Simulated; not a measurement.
Bh I, configuration [Rn] 5f14 6d4 7s2 7d1 (not the ground configuration). Calculated with a radial shooting solver on a logarithmic mesh with Libxc functionals: Dirac Kohn-Sham, PBE, spin-unpolarised, spherical densities, finite nucleus; open shells are shared between the two j in proportion to 2j + 1; Fermi nuclear charge, rms radius 5.97 fm (estimated from 0.836 A^(1/3) + 0.57 fm).

X-ray form factor f0, the Fourier transform of the density (f0(0) = 107):

sin(theta)/lambda (1/angstrom),f0 (electrons)
0.05,104.749
0.1,101.258
0.15,96.654
0.2,91.655
0.25,86.702
0.3,81.951
0.4,73.221
0.5,65.630
0.6,59.207
0.8,49.355
1,42.335
1.25,35.919
1.5,30.924
2,23.086

Cost: the run behind this took 0.27 s of wall time on one thread (processor not recorded).
